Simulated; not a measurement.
Consider the redistribution: `BN=CC` + `CB(O)[SiH3]` → `BB(C)O` + `C/C=N\[SiH3]`.

Computed with an electronic-structure code on PBE0-D4/def2-TZVP structures; ΔE is electronic, products minus reactants. CCSD(T)/CBS is the MP2 limit (def2-TZVPP, def2-QZVPP) plus CCSD(T) − MP2 in def2-TZVPP, frozen cores. Functionals use def2-TZVPP. One conformer a species, not always the lowest.

CCSD(T)/CBS gives +1.02 eV.

Problem. Another level gave +1.25 eV. Which?
A. CCSD/def2-TZVPP
B. revPBE/def2-TZVPP
C. r2SCANh-D4/def2-TZVPP
D. CAM-B3LYP-D4/def2-TZVPP

Solution. B. revPBE 1.25, CAM-B3LYP-D4 1.09, CCSD/def2-TZVPP 0.99, r2SCANh-D4 1.14 eV.

Largest T1 diagnostic among the species: 0.015.

From PBE to PBE0 (25 % exact exchange), in def2-TZVPP and without D4, ΔE moves by −0.12 eV. In def2-TZVPP, CCSD(T) changes the Hartree–Fock value by +0.28 eV (the triples alone add +0.05 eV) and MP2 changes it by +0.25 eV.

CCSD(T)/CBS has its own doubt, a few kJ/mol and more with outer-core shells, so smaller differences from it don't rank the levels.

Wall-clock times of runs on species here (10 to 11 atoms): PBE0-D4/def2-TZVPP single point (4 runs), 2 to 3.8 s each; PBE0-D4/def2-TZVP vibrational analysis (4 runs), 1.7 to 3.1 min each. They ran on 2 threads of various Arm Neoverse and Intel Xeon processors. The hosts were shared, and the program was a development build.
